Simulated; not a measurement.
One change: `C=CCOC(F)(F)F` becomes `FBOC(F)(F)F`.

PBE0-D4/def2-TZVP geometries, multiplicity 1. Each molecule was computed in one conformer, which needn't be the lowest.

```json
{"property": "size of the dipole moment (B3LYP/def2-TZVPP) / D", "`C=CCOC(F)(F)F`": "2.56"}
{"property": "HOMO energy (ωB97M-V/def2-TZVPP) / eV", "`C=CCOC(F)(F)F`": "-10.45"}
{"property": "size of the dipole moment (ωB97M-V/def2-TZVPP) / D", "`C=CCOC(F)(F)F`": "2.56"}
{"property": "HOMO–LUMO gap (B3LYP/def2-TZVPP) / eV", "`C=CCOC(F)(F)F`": "7.34"}
{"property": "HOMO energy (PBE0/def2-TZVPP) / eV", "`C=CCOC(F)(F)F`": "-8.17"}
{"property": "HOMO–LUMO gap (PBE0/def2-TZVPP) / eV", "`C=CCOC(F)(F)F`": "7.82"}
```

(1) What does the change do to each property? (Estimate.)

Answers

(1) The program gave:
| property | `FBOC(F)(F)F` | shift |
| --- | --- | --- |
| size of the dipole moment (B3LYP/def2-TZVPP) / D | 0.82 | -1.74 |
| HOMO energy (ωB97M-V/def2-TZVPP) / eV | -13.21 | -2.76 |
| size of the dipole moment (ωB97M-V/def2-TZVPP) / D | 0.80 | -1.76 |
| HOMO–LUMO gap (B3LYP/def2-TZVPP) / eV | 9.71 | 2.37 |
| HOMO energy (PBE0/def2-TZVPP) / eV | -10.80 | -2.63 |
| HOMO–LUMO gap (PBE0/def2-TZVPP) / eV | 10.22 | 2.40 |

With PBE0 the HOMO falls by 2.63 eV and the LUMO falls by 0.23 eV, so the gap widens by about 2.40 eV. PBE moves the HOMO by -2.05 eV and ωB97M-V by -2.76 eV. Dipoles are sizes alone; their direction can turn.

B3LYP here is the variant with VWN-RPA as its local correlation; programs differ in this.

Positive LUMOs are unbound, so they and the gaps depend on the basis.

Wall times of runs on species here (8 to 13 atoms): PBE0-D4/def2-TZVPP single point (2 runs), 1.6 to 3.7 s each on 2 to 4 threads, plus one NVIDIA H100 GPU for one of the runs; PBE0-D4/def2-TZVP vibrational analysis, 83 s on 4 threads. They ran on AMD EPYC 7R13 or Intel Xeon Platinum 8488C. The hosts and some GPUs were shared, and the program was a development build.
